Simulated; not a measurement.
Cartesian coordinates in Å:
```
F -0.932 -0.803 -1.775
C -0.784 -0.886 -0.414
C -0.276 0.416 0.121
F -1.112 1.441 -0.126
O 0.237 0.391 1.423
C 1.119 0.711 0.388
F 2.067 -0.207 0.143
H -0.076 -1.680 -0.173
H -1.758 -1.104 0.035
H 1.516 1.721 0.379
```

Total charge 0; spin multiplicity 1.

List the B3LYP/def2-TZVPP orbital energies in eV. (An estimate is asked.)

Computed: Occupied: -672.61, -672.51, -671.88, -522.35, -281.35, -281.28, -279.72, -34.57, -34.17, -33.29, -31.00, -21.29, -19.42, -17.78, -16.34, -15.88, -14.81, -14.37, -14.16, -13.92, -13.29, -12.48, -12.10, -11.26, -10.64, -10.22, -9.56, -9.07. Lowest empty: 0.82, 1.56, 1.59, 1.94, 2.22, 2.70, 3.60, 4.03.

B3LYP here is the variant with VWN-RPA as its local correlation; programs differ in this.
